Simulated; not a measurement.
Vertical ionisation energy (eV) of eight compounds of closed-shell metals: PBE beside PBE0, computed with an electronic-structure code for isolated molecules in the bases named; differences from unrounded values. The eight are the first of their class met in an unordered collection, after screening for sound electronic states; none was chosen by its value. Functionals give these values as differences of separate SCF runs (ΔSCF), EOM-CCSD as a root; each molecule has one DFT geometry for both levels.

```tsv
molecule	basis	PBE0	PBE	difference
AlAs₂H₅, SMILES [AsH2][AlH][AsH2]	def2-SVPD	8.70	8.50	-0.19
Al(Me)(SiH3)2 (CH9AlSi2), SMILES [CH3][Al]([SiH3])[SiH3]	def2-SVPD	8.82	8.63	-0.20
C₂H₃F₂Ga, SMILES C=[CH][Ga]([F])[F]	def2-SVPD	11.27	11.10	-0.16
Al(Cl)(GeH3)(Me) (CH6AlClGe), SMILES [CH3][Al]([Cl])[GeH3]	def2-SVPD	9.46	9.16	-0.30
Ga(H)(Cl)(OMe) (CH4ClGaO), SMILES C[O][GaH][Cl]	def2-SVPD	10.37	10.00	-0.37
Al(F)(OMe)(NH2) (CH5AlFNO), SMILES [NH2][Al]([F])[O]C	def2-SVPD	9.80	9.38	-0.42
Ga(OH)2(PH2) (GaH4O2P), SMILES [Ga]([PH2])([OH])[OH]	def2-SVPD	10.04	9.78	-0.26
Al(Cl)(OH)(OSiH3) (AlClH₄O₂Si), SMILES [OH][Al]([Cl])[O][SiH3]	def2-SVPD	10.84	10.20	-0.64
```

PBE lies below PBE0 in 8 and above it in 0 of the eight; the mean signed difference is -0.32 and the largest -0.64 eV.
